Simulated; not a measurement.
Results of a calculation; reference values are marked as such.
All-electron atom: Rg in [Hg] 5f14 6p4 6d10 7s1 7d2 (a chosen configuration; the ground configuration is not known). Level of theory: scalar-relativistic Kohn-Sham, B86b exchange with PBE correlation, spin-polarised, spherical densities, finite nucleus; open shells are filled with parallel spins first (spin-orbit coupling, left out, can overturn this in heavy ions); Fermi nuclear charge, rms radius 6.05 fm (estimated from 0.836 A^(1/3) + 0.57 fm) (a radial shooting solver on a logarithmic mesh with Libxc functionals).

Normalised radial functions P(r) = r R(r), r in bohr:

r,6d down,7p up
0.001061,0.0000,0.0021
0.001266,0.0001,0.0027
0.001497,0.0001,0.0035
0.001785,0.0001,0.0045
0.002112,0.0002,0.0058
0.002498,0.0003,0.0074
0.002979,0.0005,0.0095
0.003524,0.0007,0.0121
0.004202,0.0011,0.0155
0.004971,0.0017,0.0195
0.005927,0.0027,0.0246
0.007011,0.0041,0.0304
0.008361,0.0063,0.0375
0.00989,0.0094,0.0451
0.0117,0.0140,0.0532
0.01395,0.0210,0.0617
0.0165,0.0306,0.0689
0.01968,0.0446,0.0739
0.02328,0.0626,0.0745
0.02776,0.0871,0.0686
0.03284,0.1158,0.0546
0.03916,0.1500,0.0301
0.04632,0.1832,-0.0020
0.05479,0.2108,-0.0391
0.06534,0.2239,-0.0756
0.07729,0.2102,-0.0978
0.09216,0.1574,-0.0959
0.109,0.0663,-0.0629
0.13,-0.0620,0.0011
0.1538,-0.1896,0.0730
0.1834,-0.2848,0.1284
0.2169,-0.2944,0.1316
0.2566,-0.1985,0.0723
0.306,0.0017,-0.0394
0.362,0.2287,-0.1456
0.4316,0.4075,-0.1937
0.5106,0.4375,-0.1423
0.6088,0.2847,0.0014
0.7202,-0.0023,0.1656
0.8588,-0.3590,0.2851
1.016,-0.6559,0.2926
1.202,-0.8414,0.1827
1.433,-0.8909,-0.0259
1.695,-0.8174,-0.2567
2.021,-0.6601,-0.4678
2.391,-0.4818,-0.5952
2.851,-0.3080,-0.6306
3.373,-0.1783,-0.5788
4.022,-0.0878,-0.4657
4.758,-0.0390,-0.3471
5.628,-0.0145,-0.2314
6.711,-0.0040,-0.1306
7.939,-0.0008,-0.0636
9.467,-0.0001,-0.0240
11.2,0.0000,-0.0075
13.35,0.0000,-0.0017
15.8,0.0000,-0.0003
18.84,0.0000,0.0000
22.28,0.0000,0.0000

6d down: eigenvalue -19.391 eV, 3 radial nodes at r = 0.120, 0.306, 0.719 bohr, <r> = 1.66 bohr, 90 % of the charge inside 2.46 bohr. 7p up (empty): eigenvalue -7.236 eV, 5 radial nodes at r = 0.0459, 0.130, 0.289, 0.608, 1.41 bohr, <r> = 3.33 bohr, 90 % of the charge inside 4.96 bohr.

Time and hardware: the run behind this took 0.4 s of wall time on one thread (processor not recorded).
